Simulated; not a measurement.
Reactions of AlH7OSi2, SMILES `[SiH3][O][AlH][SiH3]`.

Program: an electronic-structure code. Geometries: PBE0-D4/def2-TZVP. ΔE: electronic, gas phase. CBS: MP2 limit from def2 TZ/QZ plus the TZ coupled-cluster correction, frozen cores. This one scheme is used for every species. Functionals use def2-TZVPP. Elements past krypton have def2 core potentials. For I, Sb, Sn outer-core shells are correlated without core-valence functions, which leaves a few kJ/mol of doubt a bond. Each species was taken in one conformer, which may not be the lowest. Close contacts that the SMILES don't draw, and that count in the energies: H···Al 1.82 Å in `[AlH2][SiH2][O][AlH][SiH3]`.

| reaction | PBE0-D4 (kJ/mol) | MP2/CBS(def2) (kJ/mol) | r2SCAN-D4 (kJ/mol) |
| --- | --- | --- | --- |
| `[SiH3][O][AlH][SiH3]` + `CO[SiH](N)O` → `CO[SiH](N)O[SiH3]` + `[OH][AlH][SiH3]` | 2 | 1 | 2 |
| `[SiH3][O][AlH][SiH3]` + `BCO[SiH2][AlH2]` → `[AlH2][SiH2][O][AlH][SiH3]` + `BCO[SiH3]` | -70 | -57 | -71 |
| `[SiH3][O][AlH][SiH3]` + `BCBN` → `BCB(N)[SiH3]` + `[AlH2][O][SiH3]` | 27 | 19 | 24 |
| `[SiH3][O][AlH][SiH3]` + `CC` → `C[CH2][AlH][O][SiH3]` + SiH₄ | 24 | 8 | 18 |
| `[SiH3][O][AlH][SiH3]` + HI → `[SiH3]I` + `[AlH2][O][SiH3]` | -68 | -95 | -73 |
| `[SiH3][O][AlH][SiH3]` + `COCC=O` → `CO[CH2][AlH][SiH3]` + `O=CO[SiH3]` | 133 | 153 | 137 |
| `[SiH3][O][AlH][SiH3]` + H₂ → `[AlH2][SiH3]` + `O[SiH3]` | 140 | 157 | 152 |
| `[SiH3][O][AlH][SiH3]` + `[OH][SbH][CH2][SiH3]` → `[OH][SbH][SiH3]` + `[SiH3]C[O][AlH][SiH3]` | 171 | 209 | 182 |
| `[SiH3][O][AlH][SiH3]` + `OB(F)CF` → `OB([SiH3])CF` + `[F][AlH][O][SiH3]` | 0 | -21 | -7 |
| `[SiH3][O][AlH][SiH3]` + `[OH][SnH2][OH]` → `[OH][SnH2][O][SiH3]` + `[AlH2][O][SiH3]` | -78 | -108 | -90 |

Task: Give the CCSD(T)/CBS values in the same order. (Estimate.)

Result: the program gave: 1, -54, 23, 15, -79, 151, 150, 195, -14, -98 kJ/mol.

Largest T1 diagnostic: 0.016, for `O=CO[SiH3]`.

Wall times of runs on species here (2 to 15 atoms): PBE0-D4/def2-TZVPP single point (29 runs), 0.05 to 7 s each on 2 to 4 threads, plus one NVIDIA H100 GPU for one of the runs; PBE0-D4/def2-TZVP vibrational analysis (23 runs), 0.15 s to 5 min each on 2 to 4 threads. They ran on various AMD EPYC, Arm Neoverse and Intel Xeon processors (where recorded). Some hosts and some GPUs were shared with other jobs. The program was a development build.
